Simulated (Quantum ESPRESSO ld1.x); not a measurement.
The fermium ion Fm72+, 28 electrons, occupied as [Ar] 3d10. Method: Dirac Kohn-Sham, PBEsol, spin-unpolarised, spherical densities, point nucleus; computed with ld1.x of Quantum ESPRESSO 7.5.

Unscreened Slater integrals over Kohn-Sham orbitals (hartree). Large and small components are both included.

integral,value
"F0(3d5/2,3d5/2)",7.3880
"F2(3d5/2,3d5/2)",3.8126
"F4(3d5/2,3d5/2)",2.4647
"F0(3d5/2,3d3/2)",7.5498
"F2(3d5/2,3d3/2)",3.8584
"G2(3d5/2,3d3/2)",3.7156
"G4(3d5/2,3d3/2)",2.3998
"F0(3d5/2,3p3/2)",6.8665
"F2(3d5/2,3p3/2)",3.2687
"G1(3d5/2,3p3/2)",3.4167
"G3(3d5/2,3p3/2)",2.2990
"F0(3d5/2,3p1/2)",7.4334
"G3(3d5/2,3p1/2)",2.6892
"F0(3d5/2,3s1/2)",7.1715
"G2(3d5/2,3s1/2)",3.0371
"F0(3d3/2,3d3/2)",7.7278
"F2(3d3/2,3d3/2)",3.9230
"F0(3d3/2,3p3/2)",6.9955
"F2(3d3/2,3p3/2)",3.2470
"G1(3d3/2,3p3/2)",3.2906
"G3(3d3/2,3p3/2)",2.2125
"F0(3d3/2,3p1/2)",7.6032
"G1(3d3/2,3p1/2)",4.2489
"F0(3d3/2,3s1/2)",7.3173
"G2(3d3/2,3s1/2)",2.9806
"F0(3p3/2,3p3/2)",6.5735
"F2(3p3/2,3p3/2)",3.2407
"F0(3p3/2,3p1/2)",7.0297
"G2(3p3/2,3p1/2)",3.1401
"F0(3p3/2,3s1/2)",6.8129
"G1(3p3/2,3s1/2)",4.3330
"F0(3p1/2,3p1/2)",7.6513
"F0(3p1/2,3s1/2)",7.3446
"G1(3p1/2,3s1/2)",4.4473
"F0(3s1/2,3s1/2)",7.1051

The run behind this took 0.58 s (wall time) on one thread (processor not recorded).
